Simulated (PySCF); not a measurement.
## Finite-field polarisability of C⁺ (carbon, charge +1)

[He] 2s2 2p1, 2P determinant. Computed with PySCF 2.14 in dyall-av3z (15s9p3d2f, 71 functions), with scalar relativity by spin-free X2C-1e. Frozen: 1s2. Energy changes in a uniform field (μhartree):

| axis | F (au) | HF | MP2 | CCSD | CCSD(T) |
| --- | --- | --- | --- | --- | --- |
| x | 0.0056 | -99.864 | -88.950 | -88.592 | -88.625 |
| x | 0.0112 | -399.440 | -356.010 | -354.434 | -354.563 |
| y | 0.0057 | -99.792 | -94.367 | -91.235 | -91.217 |
| y | 0.0114 | -399.230 | -377.564 | -365.051 | -364.979 |

By symmetry the remaining axis equals x.

Task: Derive α along x at CCSD(T) from the two fields.

Result: With ΔE = −αF²/2 − γF⁴/24, α = −(16 ΔE(F) − ΔE(2F))/(6F²) = 5.652 bohr³.

Task: And the mean polarisability at each level?

Result: The components xx, yy, zz at CCSD(T) are 5.652, 5.615, 5.652, the third axis being equal by symmetry to one of the two computed. Means: HF 6.294, MP2 5.717, CCSD 5.638, CCSD(T) 5.639 bohr³.
